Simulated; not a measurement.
Values are calculated unless marked as measured or tabulated.
Species: Mt. Configuration: [Rn] 5f14 6d9 (a chosen configuration; the ground configuration is not known). Level of theory: Dirac Kohn-Sham, Wu-Cohen GGA, spin-unpolarised, spherical densities, finite nucleus; open shells fill j = l - 1/2 first; Fermi nuclear charge, rms radius 6.02 fm (estimated from 0.836 A^(1/3) + 0.57 fm) (a radial shooting solver on a logarithmic mesh with Libxc functionals).

Unscreened Slater integrals over Kohn-Sham orbitals (cm^-1). Large and small components are both included.

integral          value
F0(6d5/2,6d5/2)   91589
F2(6d5/2,6d5/2)   46468
F4(6d5/2,6d5/2)   30316
F0(6d5/2,6d3/2)   96249
F2(6d5/2,6d3/2)   48917
G2(6d5/2,6d3/2)   48623
G4(6d5/2,6d3/2)   31866
F0(6d5/2,6p3/2)  110150
F2(6d5/2,6p3/2)   50867
G1(6d5/2,6p3/2)   56403
G3(6d5/2,6p3/2)   35031
F0(6d5/2,5f7/2)  119160
F2(6d5/2,5f7/2)   31421
F4(6d5/2,5f7/2)   14993
G1(6d5/2,5f7/2)   10800
G3(6d5/2,5f7/2)  9369.2
G5(6d5/2,5f7/2)  7450.0
F0(6d3/2,6d3/2)  101650
F2(6d3/2,6d3/2)   52320
F0(6d3/2,6p3/2)  118390
F2(6d3/2,6p3/2)   57814
G1(6d3/2,6p3/2)   68070
G3(6d3/2,6p3/2)   42252
F0(6d3/2,5f7/2)  129970
F2(6d3/2,5f7/2)   37738
G3(6d3/2,5f7/2)   12376
G5(6d3/2,5f7/2)  9751.3
F0(6p3/2,6p3/2)  147670
F2(6p3/2,6p3/2)   80635
F0(6p3/2,5f7/2)  174640
F2(6p3/2,5f7/2)   68608
G2(6p3/2,5f7/2)   32912
G4(6p3/2,5f7/2)   26086
F0(5f7/2,5f7/2)  251590
F2(5f7/2,5f7/2)  127520
F4(5f7/2,5f7/2)   84678
F6(5f7/2,5f7/2)   62788

Cost: the calculation behind this took 0.19 s of wall time on one thread (processor not recorded).
